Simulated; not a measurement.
Reactions of CH$_{6}$AlNOS, SMILES `C[O][Al]([NH2])[SH]`.

Isolated molecules relaxed with PBE0-D4/def2-TZVP; ΔE leaves out vibrations. CCSD(T)/CBS adds triple-zeta CCSD(T) − MP2 to the extrapolated MP2 energy (def2 sets, frozen cores). This one scheme is used for every species. Triplets are unrestricted, without spin–orbit coupling. Each species was taken in one conformer, which may not be the lowest.

(1) Order these by ΔE at CCSD(T)/CBS, lowest first. (Best estimate.)
A. `C[O][Al]([NH2])[SH]` + H–F → `[NH2][Al]([F])[SH]` + CH₃OH
B. `C[O][Al]([NH2])[SH]` → `C[NH][Al]([OH])[SH]`
C. `C[O][Al]([NH2])[SH]` + `CC(O)O` → `C[O][AlH][NH2]` + `CC(O)(O)S`
D. `C[O][Al]([NH2])[SH]` + H₂S → `C[O][Al]([SH])[SH]` + NH₃
E. `C[O][Al]([NH2])[SH]` → `[CH2]` (triplet) + `[NH2][Al]([OH])[SH]`
F. `C[O][Al]([NH2])[SH]` + H₂O → `C[O][Al]([OH])[SH]` + NH₃
G. `C[O][Al]([NH2])[SH]` + ethane → `C[CH2][Al]([SH])[O]C` + NH₃
H. `C[O][Al]([NH2])[SH]` + H₂O → `[NH2][Al]([OH])[SH]` + CH₃OH

Largest T1 diagnostic: 0.012, for `C[O][Al]([OH])[SH]`.

Answers

(1) A (-12.7 kcal/mol), F (-9.9 kcal/mol), D (-6.4 kcal/mol), B (-4.1 kcal/mol), H (-0.1 kcal/mol), G (+22.7 kcal/mol), C (+37.5 kcal/mol), E (+89.5 kcal/mol).

Wall times of runs on species here: PBE0-D4/def2-TZVP vibrational analysis (14 runs), 0.8 s to 10 min each. They ran on 2 to 4 threads of AMD EPYC 7R13 or Arm Neoverse V1 (where recorded). Some shared hosts; development build.
